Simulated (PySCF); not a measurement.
B(F)3(MeCN) (C₂H₃BF₃N), SMILES N#CC.FB(F)F (of its parts, which are bonded in the computed structure), neutral, multiplicity 1.

Geometry optimised at B3LYP-D3(BJ)/def2-SVP. The structure was generated by enumeration; whether it is a known compound was not checked.

Vertical ionisation energy (IE) and electron affinity (EA) in eV. Rows of orbital energies are one-electron estimates. Where ΔSCF, EOM or ADC give a negative EA the extra electron is unbound and the value depends on the basis.

```tsv
level	IE	EA
−ε(HOMO), −ε(LUMO), PBE0/def2-TZVP (PySCF)	10.26	0.70
−ε(HOMO), −ε(LUMO), PBE/def2-TZVP (PySCF)	8.11	1.79
```
